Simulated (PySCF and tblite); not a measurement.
C6H12O, numbered as in [CH2:1]=[CH:2][O:3][CH2:4][CH2:5][CH2:6][CH3:7].

Free energies: PBE0-D3(BJ)/def2-SVP (IEF-PCM, chloroform) on GFN2-xTB structures plus GFN2-xTB thermal terms, symmetry and mirror images included. Conformers within 1.5 kcal/mol (GFN2-xTB free energy) were kept, 10 at most. GIAO shieldings: wB97X-D/pcSseg-1 (IEF-PCM, chloroform). Shifts are against TMS (¹H), TMS (¹³C) at the same level. Programs: PySCF with density fitting and tblite.

Torsions listed: C1–C2–O3–C4, C2–O3–C4–C5, O3–C4–C5–C6, C4–C5–C6–C7. Of a mirror pair one member is shown.

| conformer | shape | weight % | dipole D |
| --- | --- | --- | --- |
| 1 | 0°, 179°, -66°, 179° | 36.6 | 1.06 |
| 2 | 0°, 179°, -65°, -72° | 21.8 | 1.05 |
| 3 | 0°, 180°, 180°, 180° | 13.1 | 1.23 |
| 4 | -1°, -179°, -174°, -67° | 9.4 | 1.25 |
| 5 | -179°, -179°, -66°, 178° | 7.8 | 2.01 |

Not shown: 5 more, 11.3 % in all.

**Question.** How do the computed shifts compare with measured ones?

**Answer.** 
```json
{"nucleus": "¹H", "signal": "H4", "leading conformer": "3.75", "average": "3.78", "measured": "3.68", "medium": "not stated per compound (mostly CDCl3 or CCl4)"}
{"nucleus": "¹H", "signal": "H5", "leading conformer": "1.60", "average": "1.66", "measured": "1.61", "medium": "not stated per compound (mostly CDCl3 or CCl4)"}
{"nucleus": "¹H", "signal": "H6", "leading conformer": "1.45", "average": "1.44", "measured": "1.39", "medium": "not stated per compound (mostly CDCl3 or CCl4)"}
{"nucleus": "¹H", "signal": "H7", "leading conformer": "1.06", "average": "1.05", "measured": "0.94", "medium": "not stated per compound (mostly CDCl3 or CCl4)"}
```

Measured values: Pretsch, Buehlmann, Badertscher, Structure Determination of Organic Compounds, 4th ed. (2009). Mean difference for ¹H: 0.08 ppm, scatter 0.03 ppm. The computed shifts are unscaled and lack vibrational corrections.

The run behind this (19 atoms in its input) took 8.4 min of wall time on one thread of AMD EPYC 7R43. The host was shared with other jobs, which can slow a run.
